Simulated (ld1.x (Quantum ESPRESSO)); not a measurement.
## polonium TM: all-electron and pseudo phase curves

| Property | Result |
| --- | --- |
| Element | polonium (Po) |
| Generator | ld1.x (Quantum ESPRESSO) 7.5 |
| Type | norm-conserving Troullier–Martins (Kleinman–Bylander form) |
| Functional | PBE |
| Relativity | scalar-relativistic |
| Frozen core | [Xe] 4f14 5d10 |
| Valence charge | 6 |
| Reference configuration | 6s2 6p4 |
| Partial waves | 6p (bound): rc 2.45 bohr; 6d channel at 0.35 Ry: rc 2.05 bohr; 6s (bound): rc 1.40 bohr |
| Local potential | the s channel |
| Core correction | a·sin(br)/r model core inside 0.90 bohr |

The phase is arctan(r·u′/u) with u = r·R(r), unwrapped; energies in Ry, scanned from -3 to 5 Ry. A pole is an energy at which the radial function vanishes at the test radius. The pseudo phase is shifted by a multiple of π to meet the all-electron one at the reference energy, and phase errors are pseudo minus all-electron; the curves can meet again beyond the range given. Levels narrower than the energy grid can be missing from the lists of poles.

Q: For each channel, where are the poles, and over which energies does the pseudopotential scatter like the atom?

A:

| channel | radius (bohr) | reference energy (Ry) | poles, all-electron | poles, pseudo | unbroken range about the reference energy with phases within 0.05 rad | phase error 1 Ry above the reference energy (rad) |
| --- | --- | --- | --- | --- | --- | --- |
| s | 2.65 | -1.24 | -0.33 | -0.38, 1.52 | below 0.3 | -0.013 |
| p | 2.65 | -0.41 | 1.41 | 1.37 | below 3.7 | -0.003 |
| d | 2.65 | 0.35 | -2.37, 4.13 | 3.33 | -1.9 to 1.0 | -0.108 |

Note: ghost state, extra bound levels that the all-electron valence spectrum of the same l lacks: d at -69.7 eV. A true bound ghost makes a file unfit for plane-wave use.

Phases in the d channel:

```json
{"E (Ry)": "-3.00", "all-electron": "1.304", "pseudo": "-1.771"}
{"E (Ry)": "-2.76", "all-electron": "1.240", "pseudo": "-1.780"}
{"E (Ry)": "-2.52", "all-electron": "0.330", "pseudo": "-1.789"}
{"E (Ry)": "-2.28", "all-electron": "-1.669", "pseudo": "-1.799"}
{"E (Ry)": "-2.04", "all-electron": "-1.750", "pseudo": "-1.810"}
{"E (Ry)": "-1.80", "all-electron": "-1.785", "pseudo": "-1.823"}
{"E (Ry)": "-1.56", "all-electron": "-1.811", "pseudo": "-1.838"}
{"E (Ry)": "-1.32", "all-electron": "-1.835", "pseudo": "-1.855"}
{"E (Ry)": "-1.08", "all-electron": "-1.860", "pseudo": "-1.875"}
{"E (Ry)": "-0.84", "all-electron": "-1.888", "pseudo": "-1.900"}
{"E (Ry)": "-0.60", "all-electron": "-1.922", "pseudo": "-1.931"}
{"E (Ry)": "-0.36", "all-electron": "-1.964", "pseudo": "-1.970"}
{"E (Ry)": "-0.12", "all-electron": "-2.018", "pseudo": "-2.022"}
{"E (Ry)": "0.12", "all-electron": "-2.093", "pseudo": "-2.094"}
{"E (Ry)": "0.36", "all-electron": "-2.201", "pseudo": "-2.201"}
{"E (Ry)": "0.60", "all-electron": "-2.368", "pseudo": "-2.370"}
{"E (Ry)": "0.84", "all-electron": "-2.639", "pseudo": "-2.659"}
{"E (Ry)": "1.08", "all-electron": "-3.063", "pseudo": "-3.128"}
{"E (Ry)": "1.32", "all-electron": "-3.562", "pseudo": "-3.668"}
{"E (Ry)": "1.56", "all-electron": "-3.948", "pseudo": "-4.054"}
{"E (Ry)": "1.80", "all-electron": "-4.188", "pseudo": "-4.282"}
{"E (Ry)": "2.04", "all-electron": "-4.337", "pseudo": "-4.420"}
{"E (Ry)": "2.28", "all-electron": "-4.435", "pseudo": "-4.512"}
{"E (Ry)": "2.52", "all-electron": "-4.505", "pseudo": "-4.577"}
{"E (Ry)": "2.76", "all-electron": "-4.556", "pseudo": "-4.627"}
{"E (Ry)": "3.00", "all-electron": "-4.596", "pseudo": "-4.667"}
{"E (Ry)": "3.24", "all-electron": "-4.628", "pseudo": "-4.701"}
{"E (Ry)": "3.48", "all-electron": "-4.655", "pseudo": "-4.731"}
{"E (Ry)": "3.72", "all-electron": "-4.678", "pseudo": "-4.760"}
{"E (Ry)": "3.96", "all-electron": "-4.699", "pseudo": "-4.787"}
{"E (Ry)": "4.20", "all-electron": "-4.718", "pseudo": "-4.815"}
{"E (Ry)": "4.44", "all-electron": "-4.735", "pseudo": "-4.845"}
{"E (Ry)": "4.68", "all-electron": "-4.752", "pseudo": "-4.878"}
{"E (Ry)": "4.92", "all-electron": "-4.768", "pseudo": "-4.917"}
```

The phases are scanned on a grid, which can step over a narrow ghost, so a range of agreement may be shorter than given.

Timing: the calculation behind this took 2 s of wall time on one thread (processor not recorded).
